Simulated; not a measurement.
All-electron atom: the rutherfordium ion Rf3+ in [Xe] 4f14 5d10 5f14 6s1.75 6p6 7s1.25 (fractional occupations, a model configuration).

Calculated with a radial shooting solver on a logarithmic mesh with Libxc functionals: Dirac Kohn-Sham, PBE, spin-unpolarised, spherical densities, finite nucleus; Fermi nuclear charge, rms radius 5.95 fm (estimated from 0.836 A^(1/3) + 0.57 fm).

Energy parts (hartree):
part                        energy
total                  -38710.6740
kinetic                 51351.7929
electron-nucleus      -103496.6090
Hartree                 14038.9222
exchange-correlation     -604.7801

Orbitals (lengths in bohr, moments of r in powers of bohr):
orbital  occ.  eigenvalue (hartree)      <r>
1s1/2       2             -5775.208  0.01125
2s1/2       2             -1133.905  0.04625
2p1/2       2             -1100.488  0.03662
2p3/2       4             -836.2004  0.04863
3s1/2       2             -297.8181   0.1214
3p1/2       2             -281.9594   0.1130
3p3/2       4             -219.1527   0.1344
3d3/2       4             -194.2745   0.1151
3d5/2       6             -182.6072   0.1211
4s1/2       2             -81.93361   0.2612
4p1/2       2             -74.40597   0.2575
4p3/2       4             -57.05961   0.2977
4d3/2       4             -45.24221   0.2903
4d5/2       6             -42.24062   0.3016
4f5/2       6             -26.67291   0.2826
4f7/2       8             -25.82008   0.2879
5s1/2       2             -20.22613   0.5261
5p1/2       2             -17.02588   0.5391
5p3/2       4             -12.38038   0.6224
5d3/2       4              -7.70739   0.6731
5d5/2       6              -7.02894   0.7007
6s1/2    1.75              -3.91276    1.139
6p1/2       2              -2.90705    1.247
6p3/2       4              -2.12873    1.496
5f5/2       6              -1.79413   0.9186
5f7/2       8              -1.68314   0.9455
7s1/2    1.25              -1.04541    2.688

The highest occupied level is 7s1/2 at -28.447 eV. Summed over all electrons, <r^2> = 52.50 bohr^2, which gives a Langevin (diamagnetic) susceptibility term of -41.6 x 10^-6 cm^3/mol. The density falls to 0.001 e/bohr^3 at r = 3.89 bohr.

Timing: the calculation behind this took 0.27 s (wall time) on one thread (processor not recorded).
